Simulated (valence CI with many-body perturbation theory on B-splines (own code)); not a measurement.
Sensitivity of CI+MBPT for Lr XCVII

Computed by relativistic CI+MBPT: five valence electrons over a frozen Dirac-Fock core [He], a basis of 6 s, 6 p, 5 d, 3 f, 1 g functions for each j, with the one-electron correlation potential Σ1 (screened to all orders), the two-electron term Σ2, the three-electron term Σ3, Breit, model QED; selected single and double excitations, second order for the rest, scaled by the run's own slope (own B-spline code, finite nucleus).

The last digits are not significant, and no measured levels were compared; by estimate large intervals hold to a few tenths of a per cent, small ones and those within an open d or f shell to about a per cent. Among the levels kept, up to 1700 cm⁻¹ of a level comes from second order outside the variational space, and about a tenth of that is noise between levels of different J, which matters for small intervals.

The reference run has the lowest level (2s^2 2p1/2^2 2p3/2) J=3/2 and an ionisation energy of 33900.9 eV. Its largest variational space holds 10000 state functions.

Levels are named by their leading jj configuration (3d3/2^4 stands for four electrons in 3d with j = 3/2), which in mixed levels can hold well under half, so a name can repeat and another be missing. Letters in brackets count levels of one name in rising energy.

Changed runs:
A. correlating orbitals by l 3 3 3 2 1 → 1 3 2 3 3
B. Davidson tolerance 2e-05 → 0.001; highest l with Σ1, explicit Σ2 and valence Breit (higher l get mean screening factors) 3 → 0
C. shift of the energy in Σ1 (hartree) 0 → 113.344
D. closed core [He] → [He] 2s1 (bad on purpose)

Excitation energies of the reference run in eV, and shifts in cm⁻¹:

```tsv
Level	Reference	A	B	C
(2s^2 2p1/2 2p3/2^2) J=3/2	7029	-535	+29158	+71
(2s^2 2p1/2 2p3/2^2) J=5/2	7046	-661	+258021	+71
(2s^2 2p1/2 2p3/2^2) J=1/2	7143	-602	-40593	+71
(2s 2p1/2^2 2p3/2^2) J=5/2	7625	-2510	+12274	+18
(2s 2p1/2^2 2p3/2^2) J=1/2	7801	-2643	-242939	+18
(2s 2p1/2^2 2p3/2^2) J=3/2	7803	-2900	-107240	+18
(2s^2 2p3/2^3) J=3/2	14210	-1114	-8970	+142
(2s 2p1/2 2p3/2^3) J=3/2 [a]	14715	-2716	-127999	+89
(2s 2p1/2 2p3/2^3) J=5/2	14756	-3005	+143981	+89
(2s 2p1/2 2p3/2^3) J=3/2 [b]	14884	-3172	-13566	+89
(2s 2p1/2 2p3/2^3) J=1/2	14884	-3212	-133171	+89
(2p1/2^2 2p3/2^3) J=3/2	15543	-4436	-152247	+38
Ionisation energy (eV)	33900.9	+0.15	+16.9	+0.0047
```

Run D: It gave no result: the perturbation theory needs a core of closed shells. The program said: "the core must hold closed shells only".

Time and hardware: 4 of the runs behind this took 12 to 16 s of wall time each, on one thread of Arm Neoverse N1. The hosts were shared, so the times are rough.
